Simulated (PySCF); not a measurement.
C$_{4}$H$_{12}$N$_{2}$Se (SMILES CN(C)[Se]N(C)C), singlet, geometry from GFN2-xTB, atoms displaced at random by about 0.08 Å a coordinate.

Input for PySCF:
```python
from pyscf import gto, scf, dft

mol = gto.M(
    atom='''
Se    0.461381   -0.344699    0.760573
N     1.278970    1.045594   -0.166109
C     0.609743    2.294409    0.082651
C     1.571441    0.793291   -1.544519
H     1.036680    3.038280   -0.209568
H    -0.328951    2.440292   -0.651665
H     0.228604    2.449419    1.116592
H     0.778769    0.757875   -2.150803
H     2.247406    1.764230   -1.942279
H     2.157103   -0.219775   -1.508566
N    -1.158576   -0.433292   -0.362453
C    -2.235863   -0.155896    0.284557
C    -1.320449   -1.675373   -0.985432
H    -3.126579    0.137689   -0.204768
H    -2.991744   -1.115788    0.884538
H    -2.128316    0.512369    0.966903
H    -1.652410   -2.594673   -0.564891
H    -1.848063   -1.512718   -1.874058
H    -0.346491   -1.864766   -1.543139
''',
    basis='sto-3g',
    charge=0,
    spin=0,
    verbose=4,
)

mf = dft.RKS(mol)
mf.xc = 'pbe'
mf.kernel()
g = mf.nuc_grad_method()
grad = g.kernel()
```

What does this run give for the number of basis functions, HOMO energy, nuclear repulsion energy, Mulliken (on the basis functions themselves) charges in atom order?


- number of basis functions = 60
- HOMO energy = -2.41 eV
- nuclear repulsion energy = 597.3099 Eh
- Mulliken (on the basis functions themselves) charges in atom order = Se1 0.25, N2 -0.28, C3 -0.21, C4 -0.14, H5 0.13, H6 0.06, H7 0.10, H8 0.10, H9 0.07, H10 0.09, N11 -0.29, C12 -0.17, C13 -0.18, H14 0.09, H15 -0.01, H16 0.12, H17 0.09, H18 0.10, H19 0.08

Roughly what does it cost on one core?

around 12 core-seconds (rough).
